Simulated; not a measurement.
Results at the PBE0-D4/def2-TZVP geometry: HOMO–LUMO gap (PBE0/def2-TZVPP) 8.10 eV; HOMO–LUMO gap (B3LYP/def2-TZVPP) 7.53 eV; size of the dipole moment (B3LYP/def2-TZVPP) 1.90 D.

Each molecule was computed in one conformer, which needn't be the lowest.

(1) Which molecule gave them?
A. `[OH][Ge]([OH])([F])[Cl]`
B. `[F][GeH2][C](F)(F)F`
C. `C[O][Ge]([OH])([SiH3])[Cl]`
D. `CC[O][Ge]([Cl])([O]CC)[O]CC`

Answers

(1) D. The others give `C[O][Ge]([OH])([SiH3])[Cl]`: 7.67, 7.17, 1.80; `[OH][Ge]([OH])([F])[Cl]`: 8.76, 8.08, 1.91; `[F][GeH2][C](F)(F)F`: 9.02, 8.54, 2.38.

B3LYP here is the variant with VWN-RPA as its local correlation; programs differ in this.

Wall-clock time of a run on species here: PBE0-D4/def2-TZVP vibrational analysis, 2.3 min. It ran on 4 threads of Arm Neoverse V1. Shared host; development build.
